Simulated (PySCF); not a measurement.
**How methods differ on the ionisation energy of Rf⁹⁷⁺**

Rf⁹⁷⁺ [He] 2s2 2p3 (4S) → Rf⁹⁸⁺ [He] 2s2 2p2 (3P), as a difference of total energies. Calculation: PySCF 2.14, in an uncontracted even-tempered set (17 s from 97 bohr⁻², ratio 2.2; 10 p from 130 bohr⁻², ratio 2.2; 5 d from 460 bohr⁻², ratio 2.4; 5 f from 690 bohr⁻², ratio 2.4; 4 g from 1000 bohr⁻², ratio 2.4); the non-relativistic Hamiltonian (point nucleus). Correlated levels: nothing frozen; virtual orbitals above 40 to 60 times the deepest correlated orbital energy dropped. The calculations carry no spin-orbit coupling.

| method | ionisation energy (eV) |
| --- | --- |
| UHF | 33752.3 |
| LDA | 33738.8 |
| PBE | 33742.4 |
| PBE0 | 33745.2 |
| r2SCAN | 33751.7 |
| r2SCANh | 33751.9 |
| r2SCAN0 | 33752.2 |
| MP2 (all electrons) | 33749.0 |
| SCS-MP2 (all electrons) | 33747.8 |

**Question.** How much does correlation contribute at MP2 (all electrons)?

**Answer.** 33749.0 − (33752.3) = -3.3 eV, measured against UHF.

Spin-orbit coupling is strong in these open shells (close to jj coupling). The scalar numbers leave it out and a first-order estimate fails, so it can dominate the gap to the real levels.

All relativistic terms are absent from these numbers, so their closeness to the reference says little about the methods.

For comparison: 34600 ± 400 eV (theoretical estimate listed by NIST; NIST Atomic Spectra Database, ionization energies).
